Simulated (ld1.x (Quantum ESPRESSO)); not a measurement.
**Pseudopotential generation for cerium: ultrasoft, PBE, scalar-relativistic.**

cerium, ultrasoft, made with ld1.x (Quantum ESPRESSO) 7.5 (PBE, scalar-relativistic). Core [Kr] 4d10, reference 4f1 5s2 5p6 5d1 6s1 6p1. Waves: 5s (bound): rcut 1.95, rcutus 2.30 bohr; 6s (bound): rcut 1.95, rcutus 2.30 bohr; 5p (bound): rcut 2.30, rcutus 2.45 bohr; 6p (bound): rcut 2.30, rcutus 2.45 bohr; 5d (bound): rcut 2.85, rcutus 3.15 bohr; 5d channel at 0.1 Ry: rcut 2.85, rcutus 3.15 bohr; 4f (bound): rcut 0.80, rcutus 0.95 bohr; 4f channel at 3.05 Ry: rcut 0.80, rcutus 0.95 bohr. Local part: all-electron potential smoothed inside 2.15 bohr (lloc = -1). Core correction: none. Augmentation charge: built from norm-conserving waves at rcut, not smoothed further.

All-electron outer shells of the reference configuration (PBE, scalar-relativistic, ld1.x):

```json
{"shell": "4p", "level (eV)": "-212.20", "outermost node (bohr)": "0.33", "outermost maximum (bohr)": "0.62"}
{"shell": "4d", "level (eV)": "-111.62", "outermost node (bohr)": "0.31", "outermost maximum (bohr)": "0.66"}
{"shell": "5s", "level (eV)": "-41.73", "outermost node (bohr)": "0.75", "outermost maximum (bohr)": "1.37"}
{"shell": "5p", "level (eV)": "-24.34", "outermost node (bohr)": "0.81", "outermost maximum (bohr)": "1.55"}
{"shell": "4f", "level (eV)": "-6.51", "outermost node (bohr)": "–", "outermost maximum (bohr)": "0.71"}
{"shell": "6s", "level (eV)": "-4.37", "outermost node (bohr)": "1.81", "outermost maximum (bohr)": "3.68"}
{"shell": "5d", "level (eV)": "-3.96", "outermost node (bohr)": "0.92", "outermost maximum (bohr)": "2.15"}
{"shell": "6p", "level (eV)": "-1.87", "outermost node (bohr)": "2.14", "outermost maximum (bohr)": "4.84"}
```

Calculated quality:

```
Configuration tests                       : test run stopped at test 3 of 7 (negative rho)
Lowest eigenvalue of the overlap operator : 0.09 (s channel)
```

A Bessel basis up to 400 Ry misses an occupied level by 0.38 Ry, so cutoffs and ghosts were not judged. The potential misses its own reference levels by up to 1.8 eV, so it is not fit for use.

Generation and tests took about 2.3 s on one core of a shared server CPU.
